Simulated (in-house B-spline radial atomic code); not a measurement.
Checks on a self-consistent run for Cm⁴⁺, [Xe] 4f14 (5d3/2)3 (5d5/2)6 (5f5/2)5 (5f7/2)1 6s2 6p6 (8g9/2)1. Computed with an all-electron radial atomic-structure program (B-spline basis): Dirac-Hartree-Fock, average of the jj configuration, Fermi nucleus of rms radius 5.81532 fm.

```tsv
orbital	q	ε (Eh)	<1/r>	<r²>	small-component weight
1s1/2	2	-4750.53964	132.363	0.000231814	0.14068
2s1/2	2	-911.14200	33.8035	0.00338775	0.033464
2p1/2	2	-879.05543	33.746	0.00231583	0.033621
2p3/2	4	-704.71573	23.9329	0.00347284	0.027925
3s1/2	2	-238.25435	12.2493	0.021916	0.011577
3p1/2	2	-223.65439	12.1489	0.0196321	0.011531
3p3/2	4	-182.62543	9.55825	0.0256645	0.0098726
3d3/2	4	-159.87162	9.43953	0.019213	0.0097244
3d5/2	6	-151.79209	8.94119	0.0207987	0.0093202
4s1/2	2	-65.76578	5.24369	0.100645	0.0042483
4p1/2	2	-59.04131	5.13311	0.0999629	0.0041487
4p3/2	4	-47.98762	4.27187	0.125474	0.0035541
4d3/2	4	-37.31624	4.0844	0.123973	0.0033206
4d5/2	6	-35.31105	3.91394	0.1316	0.0031772
4f5/2	6	-21.28247	3.65303	0.122241	0.0028168
4f7/2	8	-20.70141	3.58354	0.126302	0.0027488
5s1/2	2	-17.25994	2.33793	0.423534	0.0013927
5p1/2	2	-14.44821	2.22807	0.456163	0.0012982
5p3/2	4	-11.69487	1.91549	0.56686	0.0010933
5d3/2	3	-7.62613	1.69747	0.700675	0.00089244
5d5/2	6	-7.00143	1.63497	0.740569	0.00084527
5f5/2	5	-2.58835	1.20156	1.3625	0.00048576
5f7/2	1	-2.52357	1.18332	1.40345	0.00047436
6s1/2	2	-4.42860	1.01759	1.93098	0.00036729
6p1/2	2	-3.48114	0.936316	2.25626	0.00032087
6p3/2	4	-2.88254	0.802961	2.88535	0.00024929
8g9/2	1	-0.19781	0.0818804	323.003	5.7711e-06
```

Electron-electron repulsion V_ee = 10896.5321 hartree.

Task: What total energy follows from the eigenvalues?

Result: The eigenvalues count the repulsion twice, so E = Σqε - V_ee = -20418.993 - 10896.532 = -31315.525 hartree; the run printed -31315.525.

Task: Does the Dirac virial theorem hold?

Result: For a point nucleus E = -2c²Σq·w, with w the small-component weight. Here Σq·w = 0.83279 and c = 137.0360, so the ratio E/(-2c²Σq·w) is 1.001205; the finite nucleus accounts for the departure from 1.

Task: What diamagnetic shielding (Lamb formula) and susceptibility (Langevin formula) do the radii give?

Result: σ = (α²/3)Σq<1/r> = 848.329/(3·137.036²) = 15058 ppm, and χ = -0.79199×10⁻⁶·Σq<r²> = -289.9×10⁻⁶ cm³/mol with Σq<r²> = 366.05 bohr². Both are non-relativistic formulas without the paramagnetism of open shells; for so heavy an element the full relativistic shielding is larger by tens of per cent and can be twice as large.

The run behind this needed 1.7 s (wall time) on one thread (processor not recorded).
